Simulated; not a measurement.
Species: the iridium ion Ir+. Configuration: [Xe] 4f14 5d7 6s1 (the NIST ground configuration). Calculated with a radial shooting solver on a logarithmic mesh with Libxc functionals: Dirac Kohn-Sham, BLYP, spin-unpolarised, spherical densities, finite nucleus; open shells fill j = l - 1/2 first; Fermi nuclear charge, rms radius 5.4032 fm.

Normalised radial functions P(r) = r R(r) (large component), r in bohr:

r           5p1/2   4f7/2    5p3/2
0.001191   0.0096  0.0000   0.0018
0.001387   0.0113  0.0000   0.0023
0.001615   0.0134  0.0000   0.0031
0.00188    0.0158  0.0000   0.0041
0.002188   0.0188  0.0000   0.0054
0.002548   0.0225  0.0000   0.0072
0.002966   0.0269  0.0000   0.0094
0.003453   0.0322  0.0000   0.0124
0.003988   0.0384  0.0000   0.0160
0.004642   0.0462  0.0000   0.0208
0.005404   0.0557  0.0000   0.0271
0.006291   0.0672  0.0000   0.0350
0.007324   0.0809  0.0000   0.0450
0.008527   0.0971  0.0001   0.0574
0.009926   0.1161  0.0001   0.0726
0.01156    0.1380  0.0002   0.0910
0.01335    0.1613  0.0003   0.1115
0.01554    0.1880  0.0005   0.1363
0.01809    0.2160  0.0009   0.1641
0.02106    0.2435  0.0016   0.1937
0.02451    0.2680  0.0027   0.2232
0.02854    0.2857  0.0046   0.2497
0.03322    0.2920  0.0077   0.2690
0.03867    0.2812  0.0128   0.2759
0.04466    0.2501  0.0205   0.2653
0.052      0.1908  0.0331   0.2303
0.06053    0.1024  0.0526   0.1664
0.07047   -0.0123  0.0821   0.0726
0.08204   -0.1431  0.1253  -0.0458
0.09551   -0.2716  0.1866  -0.1756
0.1112    -0.3717  0.2706  -0.2944
0.1294    -0.4133  0.3807  -0.3735
0.1495    -0.3752  0.5104  -0.3846
0.174     -0.2416  0.6716  -0.3088
0.2026    -0.0246  0.8497  -0.1413
0.2358     0.2339  1.0304   0.0917
0.2746     0.4668  1.1941   0.3358
0.3196     0.5986  1.3190   0.5191
0.3721     0.5710  1.3849   0.5742
0.4332     0.3670  1.3799   0.4639
0.5003     0.0423  1.3097   0.2146
0.5824    -0.3658  1.1769  -0.1490
0.678     -0.7477  1.0019  -0.5339
0.7893    -1.0200  0.8066  -0.8534
0.9189    -1.1349  0.6124  -1.0438
1.07      -1.0904  0.4366  -1.0805
1.245     -0.9251  0.2908  -0.9813
1.45      -0.6996  0.1800  -0.7941
1.674     -0.4840  0.1062  -0.5875
1.949     -0.2933  0.0558  -0.3844
2.269     -0.1573  0.0266  -0.2245
2.642     -0.0738  0.0113  -0.1159
3.075     -0.0298  0.0042  -0.0521
3.58      -0.0101  0.0014  -0.0201
4.168     -0.0028  0.0004  -0.0065
4.852     -0.0006  0.0001  -0.0017
5.604     -0.0001  0.0000  -0.0004
6.524     0.0000  0.0000  -0.0001
7.595     0.0000  0.0000  0.0000
8.841     0.0000  0.0000  0.0000

5p1/2: eigenvalue -72.543 eV, 3 radial nodes at r = 0.0694, 0.206, 0.509 bohr, <r> = 1.07 bohr, 90 % of the charge inside 1.55 bohr. 4f7/2: eigenvalue -68.462 eV, 0 radial nodes, <r> = 0.539 bohr, 90 % of the charge inside 0.876 bohr. 5p3/2: eigenvalue -58.944 eV, 3 radial nodes at r = 0.0776, 0.223, 0.549 bohr, <r> = 1.17 bohr, 90 % of the charge inside 1.70 bohr.

Time and hardware: the run behind this took 0.17 s of wall time on one thread (processor not recorded).
